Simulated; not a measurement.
Species: Pu0.25+. Configuration: [Rn] 5f6 7s(up 1, down 0.75) (fractional occupations, a model configuration). Calculated with a radial shooting solver on a logarithmic mesh with Libxc functionals: scalar-relativistic Kohn-Sham, PBE, spin-polarised, spherical densities, finite nucleus; open shells are filled with parallel spins first (spin-orbit coupling, left out, can overturn this in heavy ions); Fermi nuclear charge, rms radius 5.8948 fm.

Radial electron density D(r) = 4 pi r^2 rho(r):

r (bohr)  D(r) (e/bohr)  spin D(r)
0.001197          30.92   0.000144
0.001404          37.54   0.000173
0.001648          45.25   0.000205
0.001934          54.09   0.000241
0.002269          64.04   0.000278
0.002663          74.96   0.000316
0.003125          86.59   0.000351
0.003668          98.52   0.000378
0.004304          110.1   0.000392
0.005091          121.1   0.000386
0.005975          129.5   0.000351
0.007011          134.9   0.000281
0.008228          136.8   0.000171
0.009656          134.9  0.0000225
0.01133           130.2  -0.000156
0.0133            124.4  -0.000349
0.0156            120.2  -0.000532
0.01831           120.8  -0.000691
0.02166           129.1  -0.000846
0.02542           144.3   -0.00105
0.02983           163.3   -0.00145
0.03501           179.6   -0.00220
0.04108           186.0   -0.00323
0.04821           179.3   -0.00379
0.05657           163.4   -0.00150
0.06639           149.5    0.00913
0.07791           148.8     0.0383
0.09216           163.4      0.107
0.1082            178.1      0.228
0.1269            175.1      0.421
0.1489            150.4      0.680
0.1748            121.5      0.958
0.2051            111.1       1.16
0.2407            121.5       1.16
0.2825            130.7      0.889
0.3315            117.9      0.429
0.3921            85.11     0.0278
0.4601            57.30     0.0847
0.54              44.94      0.806
0.6337            41.99       2.12
0.7436            37.78       3.60
0.8727            29.70       4.68
1.024             21.53       5.01
1.202             15.95       4.58
1.41              12.32       3.64
1.668             9.021       2.49
1.958             6.005       1.56
2.297             3.568      0.911
2.696             2.010      0.528
3.164             1.194      0.316
3.713            0.7830      0.188
4.357            0.5219      0.102
5.113            0.3127     0.0454
6                0.1565     0.0146
7.098           0.05997    0.00214
8.329           0.01850  -0.000475
9.775          0.004208  -0.000396
11.47         0.0006770  -0.000114

D(r) has 4 maxima, at r = 0.00823, 0.0411, 0.115, 0.282 bohr, and minima at 0.0166, 0.0725, 0.202 bohr, inside which lie 1.83, 10.82, 30.12 electrons.

Timing: the calculation behind this took 0.36 s (wall time) on one thread (processor not recorded).
